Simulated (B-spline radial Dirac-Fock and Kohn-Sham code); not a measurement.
**Binding energies of Fm⁵⁰⁺**

System: fermium as Fm⁵⁰⁺, 1s2 2s2 2p6 3s2 3p6 3d10 4s2 4p6 4d10 4f4; nuclear rms radius 5.8852 fm (A = 257).

Level of theory: multi-electron Dirac-Fock with separately optimised hole states, Breit and Lamb-shift corrections added in first order; an atomic code on a B-spline grid. Correlation and solid-state effects are left out. Energies are counted from the vacuum level.

All terms are in eV, carry their sign (relaxation lowers the binding energy) and add up to the binding energy; ⟨r⟩ is the mean radius of the orbital in the initial state.

```
  subshell  −ε (Koopmans)  relaxation    Breit      QED  binding energy  ⟨r⟩ (bohr)
    K (1s)       145395.8      -82.91  -645.79  -346.29        144320.8       0.012
   L1 (2s)        30158.9      -38.21   -85.37   -60.72         29974.6       0.049
L2 (2p1/2)        29225.9      -44.58  -140.76    -7.55         29033.0       0.040
L3 (2p3/2)        23372.2      -36.81   -70.48    -8.58         23256.3       0.051
   M1 (3s)         9604.6      -13.35   -18.62   -14.42          9558.2       0.129
M2 (3p1/2)         9181.4      -14.82   -30.37    -2.28          9133.9       0.120
M3 (3p3/2)         7772.6      -11.80   -14.71    -2.49          7743.6       0.140
M4 (3d3/2)         7127.0      -14.76   -13.34     0.85          7099.7       0.120
M5 (3d5/2)         6857.7      -13.74    -9.16     0.22          6835.0       0.126
   N1 (4s)         4102.8       -2.55    -5.67    -4.40          4090.1       0.268
N2 (4p1/2)         3906.1       -2.76    -9.00    -0.66          3893.6       0.263
N3 (4p3/2)         3472.4       -2.05    -4.19    -0.77          3465.4       0.294
N4 (4d3/2)         3166.4       -2.37    -3.62     0.23          3160.6       0.284
N5 (4d5/2)         3084.8       -2.13    -2.39     0.04          3080.3       0.292
 N6,7 (4f)         2718.1       -2.69    -0.78     0.20          2714.8       0.269
```

For the deepest level, K (1s), the Breit terms make up -0.447 % of the binding energy, QED -0.240 % and orbital relaxation -0.057 %.

Going to the tabulated ground configuration of the next ion removes an electron from N6,7 (4f), computed at 2714.8 eV. NIST lists 2680 ± 140 eV as the ionisation energy of this species (theoretical), -34.81 eV from the computed value, within the stated uncertainty.
